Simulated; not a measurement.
Wavefunction ladder for C$_{2}$H$_{4}$FNSi, SMILES `FC1=C([SiH3])N1`

```
atom   x (Å)   y (Å)   z (Å)
  F1  -2.354   0.212   1.523
  C2  -1.474  -0.069   0.614
  C3  -0.257  -0.009   0.225
 Si4   1.448   0.455  -0.213
  N5  -1.553  -0.651  -0.635
  H6   2.003   1.241   0.915
  H7   2.261  -0.769  -0.426
  H8   1.447   1.260  -1.460
  H9  -1.520  -1.670  -0.543
```

Total charge 0; spin multiplicity 1. The geometry is a stationary point of PBE0-D4/def2-TZVP. Frozen core, restricted reference. CBS rows extrapolate triple and quadruple zeta; past MP2 they add the triple-zeta difference.

```json
{"basis": "def2-SVP", "HF (Eh)": "-520.46078", "MP2 corr.": "-0.70698", "CCSD corr.": "-0.74268", "(T)": "-0.02599", "CCSD(T) total": "-521.22945"}
{"basis": "def2-TZVPP", "HF (Eh)": "-520.84513", "MP2 corr.": "?", "CCSD corr.": "?", "(T)": "-0.04091", "CCSD(T) total": "?"}
{"basis": "def2-QZVPP", "HF (Eh)": "-520.86441", "MP2 corr.": "?", "CCSD corr.": "–", "(T)": "–", "CCSD(T) total": "–"}
{"basis": "CBS(def2)", "HF (Eh)": "?", "MP2 corr.": "-1.00380", "CCSD corr.": "-1.02959", "(T)": "as TZ", "CCSD(T) total": "?"}
```

**Question.** Fill in the withheld values. (An estimate is asked.)

**Answer.** The calculation gave: def2-TZVPP MP2 corr.: -0.88705; def2-TZVPP CCSD corr.: -0.91283; def2-TZVPP CCSD(T) total: -521.79887; def2-QZVPP MP2 corr.: -0.95412; CBS(def2) HF (Eh): -520.86706; CBS(def2) CCSD(T) total: -521.93756.

Wall times of runs on this molecule (9 atoms): PBE0-D4/def2-SVP single point, 1.4 s; PBE0-D4/def2-TZVPP single point, 3.7 s; PBE0-D4/def2-QZVPP single point, 11 s; MP2/def2-QZVPP single point, 28 s; CCSD(T)/def2-TZVPP single point, 2.6 min; PBE0-D4/def2-TZVP vibrational analysis, 3 min. They ran on 2 threads of Arm Neoverse V1. The hosts were shared, so the times are rough. The program was a development build.
